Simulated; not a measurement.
Total energies of CH2BBrF2.

Z-matrix (Å, degrees):
```
B
Br 1 2.155
C 1 1.547 2 74.4
H 1 1.190 2 108.2 3 -112.1
H 1 1.190 2 108.2 3 112.1
F 3 1.293 1 125.2 2 -94.9
F 3 1.293 1 125.2 2 94.9
```

Charge 0, multiplicity 1. Correlated methods include outer-core shells of Br, which these sets cover unevenly. Scalar relativity is left out up to krypton. The bonds changed during the relaxation, so this is another structure than the one it started from. The geometry is a stationary point of PBE0-D4/def2-TZVP. Basis def2-TZVPP, the Gaussian-basis code of the program.

RPA on PBE orbitals: Hartree–Fock energy of these orbitals -2835.01801 Eh, correlation -1.60005 Eh (frozen core).

| functional | energy without D4 (Eh) | D4 term (kJ/mol) |
| --- | --- | --- |
| LDA (SPW92) | -2832.63560 | – |
| PBE | -2837.43074 | -14.3 |
| revPBE | -2837.78720 | -45.9 |
| r2SCAN | -2837.95936 | -3.2 |
| B3LYP | -2838.12325 | -23.4 |
| r2SCANh | -2837.94345 | -3.4 |
| r2SCAN0 | -2837.92117 | -3.8 |
| HSE06 (plane-wave form) | -2837.51541 | -11.1 |
| BHLYP | -2837.96689 | -17.7 |
| ωB97X-V | -2837.76875 | – |

Problem. Give the same for BLYP, B97M-V, PBE0, CAM-B3LYP, LC-ωPBE, ωB97M-V, B2PLYP, PBE-QIDH. (Estimate.)

Solution. The program gave:
```
functional  energy without D4 (Eh)  D4 term (kJ/mol)
      BLYP             -2838.07532             -32.4
    B97M-V             -2837.56679                 –
      PBE0             -2837.52238             -11.9
 CAM-B3LYP             -2838.13100             -12.0
   LC-ωPBE             -2837.57457                 –
   ωB97M-V             -2837.87113                 –
    B2PLYP             -2837.54004                 –
  PBE-QIDH             -2837.17488                 –
```

B3LYP takes the VWN-RPA correlation (the form of Gaussian; ORCA's B3LYP/G). HSE06 is the plane-wave form, built on full-range PBE exchange. The double hybrids freeze the cores in their second-order part.

LC-ωPBE has ω = 0.4 bohr⁻¹.

Wall times of runs on this molecule (7 atoms): LC-wPBE/def2-TZVPP single point, 3.8 s; PBE0-D4/def2-TZVPP single point, 4.4 s; B97M-V/def2-TZVPP single point, 9 s; wB97M-V/def2-TZVPP single point, 13 s; PBE0-D4/def2-TZVP relaxation, 55 s; PBE0-D4/def2-TZVP vibrational analysis, 2.7 min. They ran on 4 threads of Intel Xeon at 2.5 GHz. The hosts were shared, and the program was a development build.
